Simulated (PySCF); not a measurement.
Screening by computed properties: pick the candidate that meets the target.

Species are written as SMILES; each is one conformer at its optimised geometry, gas phase (atoms past krypton carry core potentials, spin–orbit coupling is left out). Electronic properties by PySCF.

The conformers computed, where there is a choice (atom-mapped SMILES and torsion angles):
- `[CH2:1]=[CH:2][C:3](=[CH2:4])[c:5]1[cH:6][cH:7][cH:8][cH:9][cH:10]1`: C1–C2–C3–C4 180°, C2–C3–C5–C6 90°
- `[CH2:1]=[CH:2][c:3]1[cH:4][cH:5][c:6]2[c:7]([cH:8]1)[CH2:9][CH2:10]2`: C1–C2–C3–C4 177°
- `[CH2:1]=[CH:2][BH2-:3][AsH3+:4]`: C1–C2–B3–As4 -1°
- `[CH3:1][S:2][Si:3]([S:4][CH3:5])([S:6][CH3:7])[S:8][CH3:9]`: C1–S2–Si3–S4 180°, S2–Si3–S4–C5 58°, S2–Si3–S6–C7 179°, S2–Si3–S8–C9 61°
- `[CH3:1][CH2:2][CH2:3][C@:4]([CH3:5])([CH2:6][CH3:7])[O:8][CH3:9]`: C1–C2–C3–C4 171°, C2–C3–C4–C5 -177°, C3–C4–C6–C7 178°, C3–C4–O8–C9 -67°

The conformers of `FC[C@H]1CC[O+]([GaH3-])C1` aren't listed.

**Question.** Wanted: electronic spatial extent ⟨r²⟩ about the centre of nuclear charge below 700 bohr² (wB97X-D/def2-SVPD) and HOMO energy below -8.6 eV (wB97X-D/def2-SVPD), at PBE0-D3(BJ)/def2-SVP geometries. Which candidate meets both?
A. `[Al]([Cl])([CH3])[Cl]`
B. `C=C[BH2-][AsH3+]`
C. `C=CC(=C)c1ccccc1`
D. `C=Cc1ccc2c(c1)CC2`

**Answer.** B. Computed values:
```
              species  electronic spatial extent ⟨r²⟩ about the centre of nuclear charge  HOMO energy
     C=C[BH2-][AsH3+]                                                          623 bohr²     -8.73 eV
[Al]([Cl])([CH3])[Cl]                                                          763 bohr²    -10.86 eV
     C=CC(=C)c1ccccc1                                                         1481 bohr²     -8.53 eV
    C=Cc1ccc2c(c1)CC2                                                         1587 bohr²     -8.03 eV
```

**Question.** Wanted: lowest triplet excitation (Tamm–Dancoff) between 3.4 eV and 5 eV (TDA wB97X-D/def2-SVPD) and static isotropic polarisability above 110 au (wB97X-D/def2-SVPD), at PBE0-D3(BJ)/def2-SVP geometries. Which candidate meets both?
A. `FC[C@H]1CC[O+]([GaH3-])C1`
B. `[CH3][Al]([Cl])[Cl]`
C. `[O+]#[C-]->[Pt](<-[C-]#[O+])(<-[C-]#[O+])<-[C-]#[S+]`
D. `[Cl][In]([Cl])[CH]=C`
E. `C=CC(=C)c1ccccc1`
F. `CCB(Cl)Cl`
G. `CS[Si](SC)(SC)SC`

**Answer.** C. Computed values:
| species | lowest triplet excitation (Tamm–Dancoff) | static isotropic polarisability |
| --- | --- | --- |
| C=CC(=C)c1ccccc1 | 3.27 eV | 118.3 au |
| [O+]#[C-]->[Pt](<-[C-]#[O+])(<-[C-]#[O+])<-[C-]#[S+] | 3.47 eV | 123.2 au |
| [Cl][In]([Cl])[CH]=C | 4.43 eV | 87.9 au |
| CS[Si](SC)(SC)SC | 5.36 eV | 157.6 au |
| CCB(Cl)Cl | 5.68 eV | 65.3 au |
| FC[C@H]1CC[O+]([GaH3-])C1 | 6.22 eV | 96.0 au |
| [CH3][Al]([Cl])[Cl] | 6.44 eV | 63.1 au |

**Question.** Wanted: vertical ionisation energy above 10 eV (ΔSCF wB97X-D/def2-SVPD) and lowest singlet excitation above 4.3 eV (TDDFT wB97X-D/def2-SVPD), at PBE0-D3(BJ)/def2-SVP geometries. Which candidate meets both?
A. `[O+]#[C-]->[Pt](<-[C-]#[O+])(<-[C-]#[O+])<-[C-]#[S+]`
B. `FC[C@H]1CC[O+]([GaH3-])C1`
C. `CCC[C@](C)(CC)OC`
D. `C=Cc1ccc2c(c1)CC2`
E. `C=CC(=C)C1=CC=CC=C1`
F. `C=[CH][In]([Cl])[Cl]`

**Answer.** F. Computed values:
```
                                             species  vertical ionisation energy  lowest singlet excitation
                                   C=Cc1ccc2c(c1)CC2                     8.03 eV                    4.80 eV
                                 C=CC(=C)C1=CC=CC=C1                     8.59 eV                    5.44 eV
[O+]#[C-]->[Pt](<-[C-]#[O+])(<-[C-]#[O+])<-[C-]#[S+]                     8.98 eV                    3.81 eV
                                    CCC[C@](C)(CC)OC                     9.26 eV                    7.46 eV
                           FC[C@H]1CC[O+]([GaH3-])C1                     9.69 eV                    6.55 eV
                                C=[CH][In]([Cl])[Cl]                    10.72 eV                    5.77 eV
```

**Question.** Wanted: smallest rotational constant between 0.8 GHz and 1.7 GHz (PBE0-D3(BJ)/def2-SVP) and dipole moment above 1.5 D (wB97X-D/def2-SVPD), at PBE0-D3(BJ)/def2-SVP geometries. Which candidate meets both?
A. `C=CC1=CC2=C(C=C1)CC2`
B. `[Cl][Al]([Cl])[CH3]`
C. `c1cc(C(C=C)=C)ccc1`
D. `[O+]#[C-]->[Pt](<-[C-]#[O+])(<-[C-]#[O+])<-[C-]#[S+]`
E. `C=C[BH2-][AsH3+]`

**Answer.** B. Computed values:
```
                                             species  smallest rotational constant  dipole moment
[O+]#[C-]->[Pt](<-[C-]#[O+])(<-[C-]#[O+])<-[C-]#[S+]                     0.659 GHz         0.67 D
                                C=CC1=CC2=C(C=C1)CC2                     0.723 GHz         0.83 D
                                  c1cc(C(C=C)=C)ccc1                     0.890 GHz         0.08 D
                                 [Cl][Al]([Cl])[CH3]                     1.441 GHz         2.24 D
                                    C=C[BH2-][AsH3+]                     1.989 GHz         3.65 D
```

Wall-clock times: PBE0-D3(BJ)/def2-SVP geometry optimisation (5 runs, 7 to 20 atoms), 18 s to 2.4 min each; TDDFT wB97X-D/def2-SVPD (10 runs, 7 to 27 atoms), 9.7 s to 9.5 min each. They ran on one thread of various Arm Neoverse and Intel Xeon processors (where recorded). The times give a sense of scale, and aren't a controlled comparison. Some hosts were shared with other jobs.
